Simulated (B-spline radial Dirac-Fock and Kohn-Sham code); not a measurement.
# What relativity does to the binding energies of Sg³⁷⁺

System: Sg³⁷⁺ in the configuration [Xe] 4f14 5d1 (predicted ground configuration).

Both columns are ΔSCF binding energies of the configuration average from an atomic code on a B-spline grid: non-relativistic Hartree-Fock with a point nucleus, and Dirac-Fock with a finite nucleus and the Coulomb interaction alone, averaged over the two j levels with weights 2j+1.

```
shell  Hartree-Fock (eV)  Dirac-Fock (eV)  shift (eV)  shift (%)
   1s           136763.2         167230.6   +30467.41     +22.28
   2s            25594.7          34269.7    +8674.95     +33.89
   2p            24887.2          27931.7    +3044.48     +12.23
   3s             7716.0          10013.9    +2297.88     +29.78
   3p             7362.0           8259.7     +897.66     +12.19
   3d             6708.1           6686.6      -21.52      -0.32
   4s             2972.0           3654.7     +682.78     +22.97
   4p             2798.4           3063.4     +264.94      +9.47
   4d             2475.0           2472.6       -2.35      -0.10
   4f             2027.3           1963.9      -63.33      -3.12
   5s             1470.8           1700.9     +230.14     +15.65
   5p             1383.9           1473.3      +89.46      +6.46
   5d             1244.5           1246.0       +1.49      +0.12
```

Relativity binds 1s, 2s, 2p, 3s, 3p, 4s, 4p, 5s, 5p, 5d more strongly, among those listed most of all 2s in relative terms, and 3d, 4d, 4f more weakly, because the contracted s and p shells screen the nucleus better.

Values without a named source are computed, but for edge energies of neutral atoms, which are taken from tables.
